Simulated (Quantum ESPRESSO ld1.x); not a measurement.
Task: The mean radii <r> (bohr) of the occupied orbitals of an atom or ion are listed with their occupations. Calculated with ld1.x of Quantum ESPRESSO 7.5: scalar-relativistic Kohn-Sham, LDA (Slater exchange, VWN5 correlation), spin-polarised, spherical densities, point nucleus.

| orbital | occ. | <r> |
|---|---|---|
| 1s up | 1 | 0.01387 |
| 1s down | 1 | 0.01387 |
| 2s up | 1 | 0.05825 |
| 2s down | 1 | 0.05825 |
| 2p up | 3 | 0.05414 |
| 2p down | 3 | 0.05414 |
| 3s up | 1 | 0.1503 |
| 3s down | 1 | 0.1503 |
| 3p up | 3 | 0.1543 |
| 3p down | 3 | 0.1543 |
| 3d up | 5 | 0.1403 |
| 3d down | 5 | 0.1403 |
| 4s up | 1 | 0.3259 |
| 4s down | 1 | 0.3259 |
| 4p up | 3 | 0.3508 |
| 4p down | 3 | 0.3507 |
| 4d up | 5 | 0.3642 |
| 4d down | 5 | 0.3642 |
| 4f up | 7 | 0.3618 |
| 4f down | 7 | 0.3617 |
| 5s up | 1 | 0.6789 |
| 5s down | 1 | 0.6788 |
| 5p up | 3 | 0.7624 |
| 5p down | 3 | 0.7617 |
| 5d up | 5 | 0.8877 |
| 5d down | 5 | 0.8849 |
| 6s up | 1 | 1.385 |
| 6s down | 1 | 1.380 |
| 6p up | 2 | 1.582 |

Name the element and its charge. Open shells, if any, are filled with parallel spins first.

Result: Z = 91, protactinium, charge +9: Pa9+ in [Hg] 6p2. The 1s radius gives Z: for a bare nucleus <r> = (2 gamma + 1)/(2Z) with gamma = sqrt(1 - (Z/c)^2), 0.01371 bohr for Z = 91, and screening makes it slightly larger (0.01387 here). The occupations add up to 82, and the charge is Z minus that.

The calculation behind this took 0.87 s of wall time on one thread (processor not recorded).
